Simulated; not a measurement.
`C=NB(F)F` + H₂ → `FBF` + `C=N` at 600 K and 1 bar (hydrogenolysis of a B–N bond).

Calculated with an electronic-structure code (gas phase, PBE0-D4/def2-TZVP geometries, no zero-point term in ΔE). CBS: MP2 limit from def2 TZ/QZ plus the TZ coupled-cluster correction, frozen cores. This one scheme is used for every species. One conformer a species, not always the lowest.

```
   species  CCSD(T)/CBS energy (Eh)  H − E (kJ/mol)  S (J/(mol·K))
`C=NB(F)F`               -318.45710           150.8          367.8
        H₂                 -1.17544            43.9          150.8
     `FBF`               -225.09427            73.4          279.9
     `C=N`                -94.52360           129.6          259.4
```

H − E and S are ideal-gas, rigid-rotor, harmonic terms from PBE0-D4/def2-TZVP, for one conformer and one mirror image of each species. For small species the MP2-based limit differs from directly extrapolated CCSD(T) by up to some mEh (0.8 for H₂); such offsets cancel only in part. 1 Eh = 2625.50 kJ/mol, R = 8.31446 J/(mol·K).

Problem. By hand: ΔE, ΔH, ΔS and ΔG.

Solution. ΔE = (-225.09427) + (-94.52360) − (-318.45710) − (-1.17544) = 0.01467 Eh = 38.5 kJ/mol. Δ(H − E) = 73.4 + 129.6 − 150.8 − 43.9 = 8.3, so ΔH = 46.8 kJ/mol. ΔS = 279.9 + 259.4 − 367.8 − 150.8 = 20.7 J/(mol·K). ΔG = 46.8 − 600 × (20.7)/1000 = 34.4 kJ/mol.

Problem. By hand: the equilibrium constant, and the temperature at which ΔG would vanish if ΔH and ΔS stayed fixed.

Solution. log₁₀ K = −ΔG/(RT ln 10) = -3.0. ΔG = 0 at ΔH/ΔS = 2261 K.

ΔH outweighs TΔS. A doubt of 5 kJ/mol in ΔE shifts log₁₀ K by 0.4 here. Other conformers and mirror images would add mixing entropy, several J/(mol·K) or more a flexible species. These are equilibria of isolated gas molecules and say nothing of rates. Largest T1 diagnostic: 0.013 (customary marks: 0.02 for closed shells, 0.045 for open ones).

Wall times of runs on species here (2 to 7 atoms): PBE0-D4/def2-TZVP relaxation (4 runs), 0.15 to 28 s each; PBE0-D4/def2-TZVP vibrational analysis (4 runs), 0.15 to 74 s each. They ran on 2 threads of Arm Neoverse V2 (where recorded). Some hosts were shared, and the program was a development build.
